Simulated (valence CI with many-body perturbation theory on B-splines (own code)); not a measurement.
Rf91+: one-electron terms

Computed by configuration interaction combined with many-body perturbation theory (CI+MBPT): three valence electrons over a frozen Dirac-Fock core [Ne], radial functions for each j: 11 s, 11 p, 10 d, 8 f, 5 g, 2 h, with the one-electron correlation potential Σ1, the two-electron term Σ2, the three-electron term Σ3, Breit, model QED; selected CI, second order for the rest, scaled by the run's own slope (own B-spline code, finite nucleus).

No measured spectrum was set against this ion. As an estimate, large intervals hold to a few tenths of a per cent, small ones and those within an open d or f shell to about a per cent.

These are the spectroscopic orbitals of the CI (the correlating ones are not listed), shaped by the core and the other valence electrons. h is the expectation value of the core's Dirac-Fock operator, without the valence repulsion; Σ1 is computed up to l = 3 at one energy for each symmetry, that of its lowest orbital but kept below the first core excitation, so for empty shells it is not the orbital's own correlation shift; Breit and QED include the response of the core.

```tsv
Orbital	h (hartree)	Σ1 (cm⁻¹)	Breit (cm⁻¹)	QED (cm⁻¹)	⟨r⟩ (bohr)
3s1/2	-614.05	-9560	182043	160653	0.1140
4s1/2	-328.7	-3208	68685	63626	0.2148
5s1/2	-203.74	-1472	32217	30955	0.3487
6s1/2	-138.37	-802	17847	17317	0.5150
7s1/2	-100.02	-485	10903	10639	0.7139
8s1/2	-75.63	-316	7143	6995	0.9453
3p1/2	-603.74	-13096	307572	35673	0.1054
4p1/2	-324.51	-4379	116258	13926	0.2074
5p1/2	-201.67	-2026	54039	6810	0.3420
6p1/2	-137.21	-1108	30007	3819	0.5092
7p1/2	-99.3	-672	18359	2351	0.7090
8p1/2	-75.156	-439	12042	1548	0.9414
3p3/2	-528.05	-8461	125504	36009	0.1228
4p3/2	-293.65	-3120	50183	14804	0.2308
5p3/2	-186.25	-1505	29818	7451	0.3716
6p3/2	-128.45	-843	16945	4260	0.5450
7p3/2	-93.861	-520	10535	2658	0.7510
8p3/2	-71.551	-344	6994	1769	0.9892
3d3/2	-517.3	-11582	119276	-1018	0.1036
4d3/2	-289.56	-3447	45181	226	0.2128
5d3/2	-184.25	-1566	21863	244	0.3546
6d3/2	-127.32	-855	12259	178	0.5290
7d3/2	-93.163	-521	7565	125	0.7360
3d5/2	-502.3	-8516	56109	5778	0.1085
4d5/2	-283.08	-2495	20395	2941	0.2189
5d5/2	-180.92	-1137	10298	1606	0.3621
6d5/2	-125.39	-624	5774	957	0.5379
7d5/2	-91.951	-382	3566	612	0.7463
4f5/2	-281.12	-2623	4510	-890	0.1888
5f5/2	-179.94	-1290	3124	-445	0.3325
6f5/2	-124.84	-730	1881	-252	0.5089
7f5/2	-91.602	-454	1254	-156	0.7180
4f7/2	-278.3	-2306	1649	645	0.1919
5f7/2	-178.49	-1121	1122	343	0.3361
6f7/2	-123.99	-632	640	203	0.5130
7f7/2	-91.069	-391	426	130	0.7227
5g7/2	-178.34		108	-257	0.2938
6g7/2	-123.9		107	-150	0.4709
7g7/2	-91.008		81.0	-95.0	0.6808
5g9/2	-177.49		31.9	199	0.2961
6g9/2	-123.4		31.3	115	0.4735
7g9/2	-90.698		22.4	72.7	0.6837
6h9/2	-123.39				0.4196
6h11/2	-123.07				0.4214
```

Among the shells of the start configuration 3s2 3p1, Σ1 is largest in size for 3p1/2, where it is 0.0099 % of h.

Lowest root of each symmetry, sizes in configuration state functions:

| J | Parity | Roots | Reference | Variational | Second order | Change by selected CI (cm⁻¹) | Change by second order (cm⁻¹) |
| --- | --- | --- | --- | --- | --- | --- | --- |
| 1/2 | even | 19 | 94 | 11211 | 6547 | -12812 | 0 |
| 3/2 | even | 26 | 147 | 19286 | 16639 | -8780 | 0 |
| 5/2 | even | 22 | 151 | 19332 | 20933 | -9621 | 0 |
| 7/2 | even | 12 | 111 | 16882 | 11404 | -8885 | -2 |
| 9/2 | even | 8 | 72 | 13455 | 6730 | -7977 | -2 |
| 11/2 | even | 2 | 30 | 7387 | 11001 | -12964 | -3 |
| 1/2 | odd | 19 | 96 | 11215 | 8340 | -12864 | 0 |
| 3/2 | odd | 27 | 152 | 19331 | 16635 | -10643 | 0 |
| 5/2 | odd | 23 | 148 | 20992 | 22535 | -10553 | 0 |
| 7/2 | odd | 15 | 112 | 18092 | 20022 | -10721 | -1 |
| 9/2 | odd | 7 | 61 | 12351 | 14816 | -6447 | -1 |
| 11/2 | odd | 3 | 26 | 9073 | 17263 | -10445 | -2 |

Cost: the run behind this took 77 s (wall time) on one thread of Arm Neoverse V1. The host was shared with other jobs, which can slow a run.
